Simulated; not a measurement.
`O=[C]([AlH2])CBr` + H₂ → `O=CCBr` + `[AlH3]` at 500 K and 1 bar (hydrogenolysis of a C–Al bond).

Isolated molecules relaxed with PBE0-D4/def2-TZVP; ΔE leaves out vibrations. CCSD(T)/CBS is the MP2 limit (def2-TZVPP, def2-QZVPP) plus CCSD(T) − MP2 in def2-TZVPP, frozen cores. This one scheme is used for every species. For Br outer-core shells are correlated without core-valence functions, which leaves a few kJ/mol of doubt a bond. Scalar relativity is left out up to krypton. One conformer a species, not always the lowest. Close contacts that the SMILES don't draw, and that count in the energies: Br···Al 2.71 Å in `O=[C]([AlH2])CBr`.

```json
{"species": "`O=[C]([AlH2])CBr`", "CCSD(T)/CBS energy (Eh)": "-2968.98646", "H − E (kJ/mol)": "176.0", "S (J/(mol·K))": "417.4"}
{"species": "H₂", "CCSD(T)/CBS energy (Eh)": "-1.17544", "H − E (kJ/mol)": "41.0", "S (J/(mol·K))": "145.5"}
{"species": "`O=CCBr`", "CCSD(T)/CBS energy (Eh)": "-2726.38076", "H − E (kJ/mol)": "154.0", "S (J/(mol·K))": "347.8"}
{"species": "`[AlH3]`", "CCSD(T)/CBS energy (Eh)": "-243.78045", "H − E (kJ/mol)": "68.7", "S (J/(mol·K))": "232.2"}
```

H − E and S are ideal-gas, rigid-rotor, harmonic terms from PBE0-D4/def2-TZVP, for one conformer and one mirror image of each species. For small species the MP2-based limit differs from directly extrapolated CCSD(T) by up to some mEh (0.8 for H₂); such offsets cancel only in part. 1 Eh = 2625.50 kJ/mol, R = 8.31446 J/(mol·K).

**Question.** By hand: ΔE, ΔH, ΔS and ΔG.

**Answer.** ΔE = (-2726.38076) + (-243.78045) − (-2968.98646) − (-1.17544) = 0.00069 Eh = 1.8 kJ/mol. Δ(H − E) = 154.0 + 68.7 − 176.0 − 41.0 = 5.7, so ΔH = 7.5 kJ/mol. ΔS = 347.8 + 232.2 − 417.4 − 145.5 = 17.1 J/(mol·K). ΔG = 7.5 − 500 × (17.1)/1000 = -1.1 kJ/mol.

**Question.** By hand: the equilibrium constant, and the temperature at which ΔG would vanish if ΔH and ΔS stayed fixed.

**Answer.** log₁₀ K = −ΔG/(RT ln 10) = 0.1. ΔG = 0 at ΔH/ΔS = 439 K, though so small a ΔH makes that figure unsure.

TΔS isn't small against ΔH here. The sign of ΔG lies within the doubt. A doubt of 5 kJ/mol in ΔE shifts log₁₀ K by 0.5 here. Other conformers and mirror images would add mixing entropy, several J/(mol·K) or more a flexible species. Modes under 60 cm⁻¹, often nearly free rotors, make the harmonic entropy too high. These are equilibria of isolated gas molecules and say nothing of rates. Largest T1 diagnostic: 0.013 (customary marks: 0.02 for closed shells, 0.045 for open ones).

Wall times of runs on species here (2 to 9 atoms): PBE0-D4/def2-TZVPP single point (4 runs), 0.05 to 3.6 s each on 2 to 4 threads; CCSD(T)/def2-QZVPP single point (2 runs), 0.15 to 4.9 s each on 2 threads; PBE0-D4/def2-TZVP relaxation (4 runs), 0.15 to 35 s each on 2 to 4 threads; MP2/def2-QZVPP single point (2 runs), 16 to 25 s each on 2 to 4 threads; CCSD(T)/def2-TZVPP single point (4 runs), 0.1 s to 3.4 min each on 2 to 4 threads; PBE0-D4/def2-TZVP vibrational analysis (4 runs), 0.15 s to 2.6 min each on 2 to 4 threads. They ran on Arm Neoverse V2 or Intel Xeon Platinum 8488C (where recorded). Some hosts were shared with other jobs. The program was a development build.
